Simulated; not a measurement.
Coulomb parameter of the 5f shell of the curium ion Cm3+ in the model configuration [Rn] 5f6 7s1, as a second difference U = [E(n + 0.5) + E(n - 0.5) - 2 E(n)] / (0.5)^2 with all orbitals relaxed. "Bare": the charge of the atom changes with n. "Screened": the 7s shell takes up the change at fixed total charge, which measures U(5f,5f) + U(7s,7s) - 2 U(5f,7s). Calculated with a radial shooting solver on a logarithmic mesh with Libxc functionals: Dirac Kohn-Sham, PBE, spin-unpolarised, spherical densities, finite nucleus; open shells are shared between the two j in proportion to 2j + 1; Fermi nuclear charge, rms radius 5.8153 fm.

case              configuration  E - E(n) (eV)
start              [Rn] 5f6 7s1          0.000
bare +0.5        [Rn] 5f6.5 7s1        -16.408
bare -0.5        [Rn] 5f5.5 7s1         20.225
screened +0.5  [Rn] 5f6.5 7s0.5         -5.165
screened -0.5  [Rn] 5f5.5 7s1.5          6.278

U(bare) = 15.267 eV, U(screened by 7s) = 4.452 eV.

Time and hardware: 5 timed runs behind this took 0.26 to 0.27 s of wall time each (median 0.26 s), on one thread (processor not recorded).
